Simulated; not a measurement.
Total energies of Cr(C6H5SMe)(CO)3 (C₁₀H₈CrO₃S) from the program at PBE0-D4/def2-TZVP, gas phase (1 Eh = 27.2114 eV = 2625.5 kJ/mol). The reference geometry is relaxed at PBE-D4/def2-SVP.

```csv
state,geometry,energy (Eh)
charge 0 singlet,reference,-2053.51049
charge 1 doublet,reference,-2053.24205
charge 1 doublet,relaxed at PBE-D4/def2-SVP,-2053.25998
charge -1 doublet,reference,-2053.50438
charge 0 triplet,relaxed at PBE-D4/def2-SVP,-2053.44505
free Cr atom (septet),–,-1044.22558
free C atom (triplet),–,-37.80537
free S atom (triplet),–,-397.97371
free H atom (doublet),–,-0.50104
free O atom (triplet),–,-75.01860
```

Single mean-field runs in def2-TZVP are fitted with def2-universal-jkfit.

Task: Work out the vertical ionisation energy to the doublet.

Result: E(charge 1 doublet) − E(charge 0 singlet) = -2053.24205 − (-2053.51049) = 0.26844 Eh = 7.30 eV. For comparison, −ε of the highest occupied level is 6.15 eV at this level, 1.15 eV less.

Task: Work out the vertical electron affinity, to the doublet.

Result: E(charge 0 singlet) − E(charge -1 doublet) = -2053.51049 − (-2053.50438) = -0.00611 Eh = -0.17 eV; negative, so the extra electron isn't bound. The basis lacks diffuse functions, which makes affinities too small.

Task: Give the fundamental gap IE − EA, the Mulliken electronegativity (IE + EA)/2 and the hardness (IE − EA)/2.

Result: From the values in Eh: IE − EA = 0.26844 − (-0.00611) = 0.27455 Eh = 7.47 eV; (IE + EA)/2 = 3.57 eV; (IE − EA)/2 = 3.74 eV. The HOMO–LUMO gap of the same run is 4.96 eV, 2.51 eV smaller than the fundamental gap.

Task: How much does the charge 1 doublet relax, and what is the adiabatic ionisation energy?

Result: Relaxation: -2053.24205 − (-2053.25998) = 0.01793 Eh = 0.49 eV. Adiabatic ionisation energy: 0.25051 Eh = 6.82 eV, without zero-point energy. 

Task: Which of the charge 0 states is lowest, and how far above it are the others?

Result: The singlet. triplet: -2053.44505 − (-2053.51049) = 0.06544 Eh = 171.8 kJ/mol. A quintet, which d6 allows, wasn't run and may lie lower. The triplet differs in its bonds from the reference.

Task: What is the binding energy per atom against free atoms?

Result: Atoms: 1 × (-1044.22558) + 10 × (-37.80537) + 1 × (-397.97371) + 8 × (-0.50104) + 3 × (-75.01860) = -2049.31711 Eh. Binding: -2049.31711 − (-2053.51049) = 4.19338 Eh = 114.11 eV, or 4.96 eV for each of 23 atoms (no zero-point energy, no counterpoise term).

The restricted singlet is unstable towards broken spin symmetry in Hartree–Fock (as tested in another run); at PBE0-D4/def2-TZVP this wasn't settled. At PBE0-D4/def2-TZVP the highest occupied level of the charge -1 doublet lies above zero (up to 1.61 eV). Energy differences disagree on whether the electron is bound (positive means bound): -0.17 eV (vertical, to the charge 0 singlet, at PBE0-D4/def2-TZVP), but 0.10 eV at LDA (SPW92)/def2-TZVP.

Run times: 5 timed runs behind this (PBE0-D4/def2-TZVP single point; inputs of 23 atoms) needed 2.5 to 27 s of wall time each (median 7.5 s), on one NVIDIA H100 GPU, with 2 threads of AMD EPYC 7R13. Launch command: `dft run in.yaml --threads 2 --pin off --events-out ev --progress --plain --max-ram 22528MiB --backend cuda --devices 0, --max-vram 18GiB`. The hosts and some GPUs were shared with other jobs. The program was a development build.
